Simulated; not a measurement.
Species: Lr I. Configuration: [Rn] 5f14 7s2 7p1. Calculated with a radial shooting solver on a logarithmic mesh with Libxc functionals: scalar-relativistic Kohn-Sham, SCAN, spin-unpolarised, spherical densities, finite nucleus; meta-GGA in the generalised Kohn-Sham scheme; Fermi nuclear charge, rms radius 5.95 fm (estimated from 0.836 A^(1/3) + 0.57 fm).

Radial electron density D(r) = 4 pi r^2 rho(r):

| r (bohr) | D(r) (e/bohr) |
|---|---|
| 0.001328 | 55.94 |
| 0.001558 | 65.91 |
| 0.001843 | 77.54 |
| 0.00218 | 90.19 |
| 0.002579 | 103.5 |
| 0.003027 | 116.3 |
| 0.003581 | 129.2 |
| 0.004236 | 140.5 |
| 0.005011 | 149.3 |
| 0.00588 | 154.3 |
| 0.006956 | 155.3 |
| 0.008228 | 152.2 |
| 0.009733 | 145.7 |
| 0.01142 | 138.8 |
| 0.01351 | 134.0 |
| 0.01598 | 135.4 |
| 0.01891 | 145.7 |
| 0.02237 | 164.5 |
| 0.02625 | 186.1 |
| 0.03105 | 204.4 |
| 0.03673 | 209.7 |
| 0.04345 | 199.0 |
| 0.05099 | 180.4 |
| 0.06031 | 166.7 |
| 0.07135 | 171.5 |
| 0.0844 | 191.6 |
| 0.09904 | 206.1 |
| 0.1172 | 196.1 |
| 0.1386 | 163.5 |
| 0.1639 | 137.4 |
| 0.1924 | 138.3 |
| 0.2276 | 153.8 |
| 0.2692 | 150.3 |
| 0.3185 | 116.5 |
| 0.3737 | 78.90 |
| 0.4421 | 59.03 |
| 0.523 | 57.37 |
| 0.6186 | 56.48 |
| 0.7318 | 47.57 |
| 0.8588 | 36.03 |
| 1.016 | 26.06 |
| 1.202 | 18.66 |
| 1.422 | 12.59 |
| 1.668 | 7.850 |
| 1.973 | 4.331 |
| 2.334 | 2.332 |
| 2.762 | 1.437 |
| 3.241 | 1.060 |
| 3.834 | 0.7865 |
| 4.535 | 0.5454 |
| 5.364 | 0.3403 |
| 6.295 | 0.1908 |
| 7.447 | 0.09004 |
| 8.809 | 0.03627 |
| 10.42 | 0.01194 |
| 12.23 | 0.003281 |
| 14.47 | 0.0006342 |

D(r) has 5 maxima, at r = 0.00668, 0.0356, 0.102, 0.245, 0.562 bohr, and minima at 0.0143, 0.0633, 0.176, 0.487 bohr, inside which lie 1.80, 10.69, 30.31, 63.19 electrons.

Time and hardware: the calculation behind this took 0.21 s on one thread (processor not recorded).
